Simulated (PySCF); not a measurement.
# 33S chemical shifts

[PySCF 2.14: geometry from GFN2-xTB; GIAO PBE0/pcSseg-1 shieldings; in vacuum; fast rotation and ring inversion assumed for equivalent nuclei; single conformer; non-relativistic]

Shieldings were converted by a linear fit to measured shifts: 33S: δ = 158.28 − 0.937σ (rms 33.3 ppm, 20 shifts vs sulfate, solution or neat liquid). Occasional misses reach two or three times the rms, and more in compound classes unlike the fitted ones.

(1) Give the 33S shifts of `CCCSCF`, `C=C[Si@H](P)S[SiH3]`, `P[SiH2]S[SiH]1CC1`, `CS[SiH2]C(C)=C(F)F`, `C=C[Si@H](S)C(C)(F)F`.

(2) Order these by 33S shift, lowest first.
A. C=C[Si@H](P)S[SiH3]
B. CS[SiH2]C(C)=C(F)F
C. CCS[C@H](C)F

Answers

(1) 
```json
{"compound": "CCCSCF", "environment": "sulfide sulfur", "δ (ppm)": "-262"}
{"compound": "C=C[Si@H](P)S[SiH3]", "environment": "sulfur bonded to 2 Si", "δ (ppm)": "-603"}
{"compound": "P[SiH2]S[SiH]1CC1", "environment": "sulfur bonded to 2 Si", "δ (ppm)": "-622"}
{"compound": "CS[SiH2]C(C)=C(F)F", "environment": "sulfur bonded to C, Si", "δ (ppm)": "-529"}
{"compound": "C=C[Si@H](S)C(C)(F)F", "environment": "sulfur bonded to Si, H", "δ (ppm)": "-569"}
```

(2) A (-602 ppm, sulfur bonded to 2 Si), B (-529 ppm, sulfur bonded to C, Si), C (-222 ppm, sulfide sulfur).

Time and hardware: 8 timed runs behind this (PBE0/pcSseg-1 NMR shielding; inputs of 15 to 16 atoms) took 15 to 95 s of wall time each (median 37 s), on one thread of various Arm Neoverse and Intel Xeon processors (where recorded). Some hosts were shared with other jobs, which can slow a run.
